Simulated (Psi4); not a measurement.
HSZn, charge +1, quintet, at a GFN2-xTB geometry of the parent state (such geometries of metal compounds can be far from the true shape) (a higher spin typed on purpose: for a closed-shell molecule this is an excited state); HF/aug-cc-pVDZ run with Psi4 1.11.

The Psi4 input:
```
memory 2 GB

molecule mol {
1 5
  Zn   -0.361328   -0.651429   -0.264407
  S     0.586257    1.186349    0.418261
  H     1.459715    0.561274    1.240021
}

set basis aug-cc-pvdz
set reference uhf

energy('scf')
print_variables()
```

It wrote (shortened):

```
   => Loading Basis Set <=

    Name: AUG-CC-PVDZ
    Role: ORBITAL
    Keyword: BASIS

         ---------------------------------------------------------
                                   SCF
               by Justin Turney, Rob Parrish, Andy Simmonett
                          and Daniel G. A. Smith
                              UHF Reference
         ---------------------------------------------------------

  ==> Geometry <==

    Molecular point group: cs
    Full point group: Cs

    Geometry (in Angstrom), charge = 1, multiplicity = 5:

       Center              X                  Y                   Z               Mass
    ------------   -----------------  -----------------  -----------------  -----------------
         ZN          -0.408004712714    -0.620127226752     0.000000000000    63.929142010000
         S            0.754259084286     1.221210269177     0.000000000000    31.972071174400
         H            1.952884707345     0.594924594156     0.000000000000     1.007825032230

  Running in cs symmetry.

  Rotational constants: A =      9.53141  B =      0.16283  C =      0.16009 [cm^-1]
  Rotational constants: A = 285744.40718  B =   4881.51734  C =   4799.52461 [MHz]
  Nuclear repulsion =  128.891007403519353

  Charge       = 1
  Multiplicity = 5
  Electrons    = 46
  Nalpha       = 25
  Nbeta        = 21

  ==> Algorithm <==

  SCF Algorithm Type is DF.
  DIIS enabled.
  MOM disabled.
  Fractional occupation disabled.
  Guess Type is SAD.
  Energy threshold   = 1.00e-06
  Density threshold  = 1.00e-06
  Integral threshold = 1.00e-12

  ==> Primary Basis <==

  Basis Set: AUG-CC-PVDZ
    Blend: AUG-CC-PVDZ
    Number of shells: 35
    Number of basis functions: 95
    Number of Cartesian functions: 107
    Spherical Harmonics?: true
    Max angular momentum: 3

   => Loading Basis Set <=

    Name: (AUG-CC-PVDZ AUX)
    Role: JKFIT
    Keyword: DF_BASIS_SCF

  ==> Integral Setup <==

  SCF_SUBTYPE=INCORE selected. In-core MEM_DF algorithm will be used.
  Using in-core AOs.

  ==> MemDFJK: Density-Fitted J/K Matrices <==

    J tasked:                   Yes
    K tasked:                   Yes
    wK tasked:                   No
    Algorithm:                 Core
    Schwarz Cutoff:           1E-12
    Mask sparsity (%):       0.0000
    Fitting Condition:        1E-10

   => Auxiliary Basis Set <=

  Basis Set: (AUG-CC-PVDZ AUX)
    Blend: AUG-CC-PVDZ-JKFIT + DEF2-UNIVERSAL-JKFIT
    Number of shells: 110
    Number of basis functions: 424
    Number of Cartesian functions: 562
    Spherical Harmonics?: true
    Max angular momentum: 6

  Minimum eigenvalue in the overlap matrix is 8.5043466761E-04.
  Reciprocal condition number of the overlap matrix is 1.3974890635E-04.
    Using symmetric orthogonalization.

  ==> Pre-Iterations <==

  SCF Guess: Superposition of Atomic Densities via on-the-fly atomic UHF (no occupation information).

   -------------------------
    Irrep   Nso     Nmo
   -------------------------
     A'        65      65
     A"        30      30
   -------------------------
    Total      95      95
   -------------------------

  ==> Iterations <==

                           Total Energy        Delta E     RMS |[F,P]|

   @DF-UHF iter SAD: -2171.85644398886461   -2.17186e+03   0.00000e+00
    Occupation by irrep:
             Ap   App
    DOCC [    17,    4 ]
    SOCC [     2,    2 ]
    NA   [    19,    6 ]
    NB   [    17,    4 ]

   @DF-UHF iter   1: -2172.85358873037239   -9.97145e-01   4.94534e-02 DIIS/ADIIS
    Occupation by irrep:
             Ap   App
    DOCC [    16,    5 ]
    SOCC [     3,    1 ]
    NA   [    19,    6 ]
    NB   [    16,    5 ]

   @DF-UHF iter   2: -2123.48299454890912    4.93706e+01   1.09478e-01 ADIIS
   @DF-UHF iter   3: -2171.84558359046514   -4.83626e+01   5.57253e-02 DIIS/ADIIS
   @DF-UHF iter   4: -2175.21067683316824   -3.36509e+00   9.62727e-03 DIIS/ADIIS
   @DF-UHF iter   5: -2175.37883326204519   -1.68156e-01   2.44708e-03 DIIS/ADIIS
   @DF-UHF iter   6: -2175.39695641222988   -1.81232e-02   9.17726e-04 DIIS/ADIIS
   @DF-UHF iter   7: -2175.40373621604977   -6.77980e-03   3.84443e-04 DIIS/ADIIS
   @DF-UHF iter   8: -2175.40714581086922   -3.40959e-03   2.61359e-04 DIIS/ADIIS
   @DF-UHF iter   9: -2175.40905627729262   -1.91047e-03   1.44957e-04 DIIS/ADIIS
   @DF-UHF iter  10: -2175.40982621477133   -7.69937e-04   6.95262e-05 DIIS
   @DF-UHF iter  11: -2175.41001518965777   -1.88975e-04   2.92693e-05 DIIS
   @DF-UHF iter  12: -2175.41004669364975   -3.15040e-05   2.11808e-05 DIIS
   @DF-UHF iter  13: -2175.41006450567102   -1.78120e-05   1.83271e-05 DIIS
   @DF-UHF iter  14: -2175.41009444819383   -2.99425e-05   1.54848e-05 DIIS
   @DF-UHF iter  15: -2175.41013201620308   -3.75680e-05   1.25710e-05 DIIS
   @DF-UHF iter  16: -2175.41016170741477   -2.96912e-05   1.00641e-05 DIIS
   @DF-UHF iter  17: -2175.41019414375523   -3.24363e-05   6.86331e-06 DIIS
   @DF-UHF iter  18: -2175.41020793837151   -1.37946e-05   4.88252e-06 DIIS
   @DF-UHF iter  19: -2175.41021609369409   -8.15532e-06   2.58043e-06 DIIS
   @DF-UHF iter  20: -2175.41021810344091   -2.00975e-06   1.62428e-06 DIIS
   @DF-UHF iter  21: -2175.41021881212146   -7.08681e-07   8.52088e-07 DIIS
  Energy and wave function converged.

  ==> Post-Iterations <==

   @Spin Contamination Metric:   1.374318058E-02
   @S^2 Expected:                6.000000000E+00
   @S^2 Observed:                6.013743181E+00
   @S   Expected:                2.000000000E+00
   @S   Observed:                2.000000000E+00

    Orbital Energies [Eh]
    ---------------------

    Alpha Occupied:

[...]
      19Ap    -0.393359

    Alpha Virtual:

[...]
      65Ap     7.081988

    Beta Occupied:

[...]
    Beta Virtual:

[...]
    Final Occupation by Irrep:
             Ap   App
    DOCC [    16,    5 ]
    SOCC [     3,    1 ]
    NA   [    19,    6 ]
    NB   [    16,    5 ]

  @DF-UHF Final Energy: -2175.41021881212146

   => Energetics <=

    Nuclear Repulsion Energy =            128.8910074035193531
    One-Electron Energy =               -3276.9509342074907181
    Two-Electron Energy =                 972.6497079918500503
    Total Energy =                      -2175.4102188121214567

  UHF NO Occupations:
  HONO-2 :    6App 1.0000000
  HONO-1 :   18 Ap 1.0000000
  HONO-0 :   19 Ap 1.0000000
  LUNO+0 :   20 Ap 0.0041805
  LUNO+1 :   21 Ap 0.0013472
  LUNO+2 :   22 Ap 0.0005267
  LUNO+3 :   23 Ap 0.0002981

Computation Completed

Properties will be evaluated at   0.000000,   0.000000,   0.000000 [a0]

Properties computed using the SCF density matrix

 Multipole Moments:

 ------------------------------------------------------------------------------------
     Multipole            Electronic (a.u.)      Nuclear  (a.u.)        Total (a.u.)
 ------------------------------------------------------------------------------------

 L = 1.  Multiply by 2.5417464519 to convert [e a0] to [Debye]
 Dipole X            :         -2.0994957            3.3653919            1.2658961
 Dipole Y            :         -1.8369224            2.8921731            1.0552507
 Dipole Z            :          0.0000000            0.0000000            0.0000000
 Magnitude           :                                                    1.6480434

 ------------------------------------------------------------------------------------

  Variable Map:
  ----------------------------------------------------------------------------
[...]
  Array Variable Map:
  ----------------------------------------------------------------------------
[...]
[...]
```
